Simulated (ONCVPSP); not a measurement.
# silicon ONCV: all-electron and pseudo phase curves

- Element: silicon
- Generator: ONCVPSP 4.0.1
- Type: optimised norm-conserving Vanderbilt (ONCV)
- Functional: LDA (Perdew-Wang 92)
- Relativity: scalar-relativistic
- Frozen core: [He]
- Valence charge: 12
- Reference configuration: 2s2 2p6 3s2 3p2
- Partial waves: 2s+3s: rc 0.85 bohr, ncon 4, nbas 8, qcut 10.6 1/bohr, 2 projectors; 2p+3p: rc 1.10 bohr, ncon 4, nbas 9, qcut 12.4 1/bohr, 2 projectors; d scattering state at 0.07 Ha: rc 0.90 bohr, ncon 4, nbas 8, qcut 12.6 1/bohr, 2 projectors, debl 3.1 Ha
- Local potential: polynomial inside 0.70 bohr (lpopt 5, dvloc0 -1.5 Ha)
- Core correction: Teter function, fcfact 4.75, rcfact 1.65

The phase is arctan(r·R′/R) of the radial function R(r), unwrapped; energies in Ha, scanned from -7 to 5 Ha. A pole is an energy at which the radial function vanishes at the test radius. The pseudo phase is shifted by a multiple of π to meet the all-electron one at the reference energy, and phase errors are pseudo minus all-electron; the curves can meet again beyond the range given. Levels narrower than the energy grid can be missing from the lists of poles.

```tsv
channel	radius (bohr)	reference energy (Ha)	poles, all-electron	poles, pseudo	unbroken range about the reference energy with phases within 0.05 rad	phase error 1 Ha above the reference energy (rad)
s	0.86	-0.40	-3.02	-3.02	the whole range	+0.000
p	1.12	-0.15	-3.05	-3.05	the whole range	+0.000
d	0.92	0.07	none	none	the whole range	+0.000
```

Phases in the s channel:

```csv
E (Ha),all-electron,pseudo
-6.96,-0.225,-0.225
-6.64,-0.476,-0.476
-6.32,-0.704,-0.703
-6.00,-0.892,-0.892
-5.68,-1.042,-1.042
-5.36,-1.160,-1.160
-5.04,-1.254,-1.254
-4.72,-1.329,-1.329
-4.40,-1.391,-1.391
-4.08,-1.444,-1.444
-3.76,-1.488,-1.488
-3.44,-1.527,-1.527
-3.12,-1.561,-1.561
-2.80,-1.592,-1.592
-2.48,-1.621,-1.621
-2.16,-1.647,-1.647
-1.84,-1.672,-1.672
-1.52,-1.696,-1.696
-1.20,-1.718,-1.718
-0.88,-1.741,-1.741
-0.56,-1.763,-1.763
-0.24,-1.786,-1.786
0.08,-1.809,-1.809
0.40,-1.832,-1.832
0.72,-1.857,-1.857
1.04,-1.882,-1.882
1.36,-1.909,-1.909
1.68,-1.938,-1.938
2.00,-1.970,-1.970
2.32,-2.004,-2.004
2.64,-2.042,-2.042
2.96,-2.084,-2.084
3.28,-2.131,-2.131
3.60,-2.184,-2.185
3.92,-2.245,-2.246
4.24,-2.316,-2.316
4.56,-2.397,-2.397
4.88,-2.490,-2.491
```

The ONCVPSP run behind this took 3.7 s (wall time) on one thread (processor not recorded).
